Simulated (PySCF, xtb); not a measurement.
C3H8GeO3, SMILES C=C[CH2][Ge]([OH])([OH])[OH] (connectivity only; charge and spin as stated), charge +1, multiplicity 2. One conformer was computed; it need not be the lowest.

Harmonic wavenumbers (cm⁻¹) from GFN2-xTB (xtb) at its own minimum, in rising order: 38, 82, 119, 133, 182, 196, 203, 217, 276, 303, 324, 356, 418, 482, 580, 639, 642, 704, 750, 784, 795, 898, 916, 940, 1020, 1025, 1188, 1257, 1332, 1397, 1511, 2971, 3004, 3048, 3084, 3128, 3543, 3548, 3559.

Problem. What does PBE0-D3(BJ)/def2-SVP run with PySCF give at its own minimum? (An estimate is asked for; the answer gives what the named calculation found.)

Solution. 47, 84, 131, 158, 203, 218, 234, 248, 260, 300, 334, 381, 424, 490, 719, 760, 781, 789, 855, 872, 896, 932, 962, 992, 1011, 1050, 1243, 1276, 1399, 1481, 1570, 3108, 3177, 3201, 3218, 3303, 3855, 3859, 3866. Paired by order, the mean absolute difference is 81 cm⁻¹ and the zero-point energies are 65.2 and 69.6 kcal/mol.
